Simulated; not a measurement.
The mendelevium ion Md3.25+, 97.75 electrons, occupied as [Rn] 5f10.75 6d1 (fractional occupations, a model configuration). All-electron calculation, scalar-relativistic Kohn-Sham, r2SCAN, spin-unpolarised, spherical densities, finite nucleus; meta-GGA in the generalised Kohn-Sham scheme; Fermi nuclear charge, rms radius 5.89 fm (estimated from 0.836 A^(1/3) + 0.57 fm). Program: a radial shooting solver on a logarithmic mesh with Libxc functionals.

Unscreened Slater integrals over Kohn-Sham orbitals (cm^-1).

\begin{tabular}{lr}
integral & value \\ \hline
F0(6d,6d) & 92680 \\
F2(6d,6d) & 49829 \\
F4(6d,6d) & 33430 \\
F0(6d,5f) & 114280 \\
F2(6d,5f) & 36418 \\
F4(6d,5f) & 18930 \\
G1(6d,5f) & 17249 \\
G3(6d,5f) & 13900 \\
G5(6d,5f) & 10756 \\
F0(6d,6p) & 106510 \\
F2(6d,6p) & 51920 \\
G1(6d,6p) & 57493 \\
G3(6d,6p) & 36236 \\
F0(6d,6s) & 111540 \\
G2(6d,6s) & 28104 \\
F0(5f,5f) & 200250 \\
F2(5f,5f) & 100120 \\
F4(5f,5f) & 65713 \\
F6(5f,5f) & 48390 \\
F0(5f,6p) & 152290 \\
F2(5f,6p) & 65145 \\
G2(5f,6p) & 38966 \\
G4(5f,6p) & 29416 \\
F0(5f,6s) & 176600 \\
G3(5f,6s) & 52142 \\
F0(6p,6p) & 132700 \\
F2(6p,6p) & 72865 \\
F0(6p,6s) & 145040 \\
G1(6p,6s) & 89058 \\
F0(6s,6s) & 163660 \\
\end{tabular}

Derived for the open shells (J is the average intra-shell exchange parameter used in DFT+U). 5f: F4/F2 = 0.656, F6/F2 = 0.483, J = (286 F2 + 195 F4 + 250 F6)/6435 = 8321 cm^-1. 6d: Racah B = F2/49 - 5 F4/441 = 637.9 cm^-1, C = 35 F4/441 = 2653 cm^-1, C/B = 4.16, F4/F2 = 0.671, J = (F2 + F4)/14 = 5947 cm^-1.

The calculation behind this took 0.13 s of wall time on one thread (processor not recorded).
